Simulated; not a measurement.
A relaxation, step by step

CH6FNOSi, closed shell, PBE0-D4/def2-TZVP. Settings:

```yaml
hamiltonian: {xc: pbe0, dispersion: d4}
relax: {f_tol: 0.005, max_steps: 200}
```

Start, a step off a saddle point along its unstable mode:

```
atom    x (Å)    y (Å)    z (Å)
  H1  -0.7395  -1.0618  -1.5104
  O2  -0.3912  -1.2458  -0.6823
  C3  -0.0459  -0.0917  -0.0877
 Si4   0.6966  -0.3139   1.6436
  N5  -0.2291   1.0053  -0.6930
  H6  -0.8409   0.6315  -2.0276
  F7  -1.1446   0.2794  -2.6573
  H8   1.9419  -1.1145   1.5503
  H9  -0.2914  -0.9781   2.5276
 H10   0.9808   1.0698   2.0986
 H11   0.0634   1.8198  -0.1617
```

```csv
step,energy less the last (meV),largest force component (eV/Å)
1,1516.2,13.827
2,62.0,1.128
3,11.0,0.257
4,6.0,0.162
5 (rejected trial),7.9,0.444
6,2.5,0.080
7,0.3,0.043
8,0.1,0.042
9,0.0,0.011
10,0.0,0.006
11,0.0,0.005
```

Step 6, positions (Å) and forces (eV/Å):

```csv
atom,x,y,z,Fx,Fy,Fz
H1,-0.747,-1.061,-1.530,0.006,0.013,0.009
O2,-0.371,-1.242,-0.640,-0.017,-0.024,-0.031
C3,-0.036,-0.093,-0.065,0.000,-0.011,-0.004
Si4,0.711,-0.311,1.675,-0.002,0.011,-0.005
N5,-0.223,1.012,-0.676,-0.008,0.029,-0.021
H6,-0.863,0.743,-2.095,0.036,0.039,0.080
F7,-1.219,0.183,-2.816,0.000,-0.042,0.005
H8,1.946,-1.122,1.570,-0.002,-0.001,-0.003
H9,-0.282,-0.983,2.545,-0.001,0.000,-0.003
H10,1.017,1.051,2.179,-0.001,-0.001,-0.003
H11,0.068,1.824,-0.146,-0.012,-0.012,-0.023
```

Step 7, positions (Å) and forces (eV/Å):

```
atom       x       y       z      Fx      Fy      Fz
  H1  -0.749  -1.054  -1.536   0.002   0.003   0.003
  O2  -0.373  -1.240  -0.646  -0.013  -0.028  -0.031
  C3  -0.038  -0.093  -0.071   0.011   0.005   0.039
 Si4   0.709  -0.309   1.670  -0.011   0.003  -0.030
  N5  -0.226   1.013  -0.681  -0.006  -0.023  -0.016
  H6  -0.850   0.739  -2.064   0.004   0.026   0.008
  F7  -1.209   0.173  -2.790  -0.002  -0.029  -0.001
  H8   1.943  -1.123   1.562   0.000   0.000   0.006
  H9  -0.286  -0.982   2.537   0.003   0.000   0.003
 H10   1.016   1.052   2.174   0.000   0.000   0.000
 H11   0.063   1.826  -0.155   0.011   0.043   0.019
```

Step 10, positions (Å) and forces (eV/Å):

```tsv
atom	x	y	z	Fx	Fy	Fz
H1	-0.749	-1.050	-1.540	0.001	0.000	0.001
O2	-0.374	-1.240	-0.650	-0.001	0.000	-0.003
C3	-0.039	-0.094	-0.072	0.001	-0.002	0.003
Si4	0.708	-0.310	1.668	-0.001	0.000	-0.001
N5	-0.226	1.014	-0.679	-0.002	-0.002	-0.003
H6	-0.849	0.739	-2.060	-0.002	-0.004	-0.004
F7	-1.206	0.164	-2.783	0.003	0.004	0.006
H8	1.941	-1.124	1.562	0.000	0.000	0.001
H9	-0.286	-0.980	2.537	0.000	0.000	0.001
H10	1.016	1.052	2.170	0.000	0.000	0.000
H11	0.063	1.828	-0.153	0.001	0.003	0.001
```

Last step (11):

```tsv
atom	x (Å)	y (Å)	z (Å)
H1	-0.7492	-1.0492	-1.5408
O2	-0.3733	-1.2395	-0.6502
C3	-0.0387	-0.0938	-0.0719
Si4	0.7082	-0.3099	1.6678
N5	-0.2257	1.0140	-0.6793
H6	-0.8488	0.7389	-2.0596
F7	-1.2058	0.1638	-2.7826
H8	1.9413	-1.1240	1.5622
H9	-0.2864	-0.9799	2.5374
H10	1.0162	1.0520	2.1694
H11	0.0625	1.8276	-0.1524
```

The run took about 23 s on 8 CPU threads of an Arm Neoverse V1 (shared host).
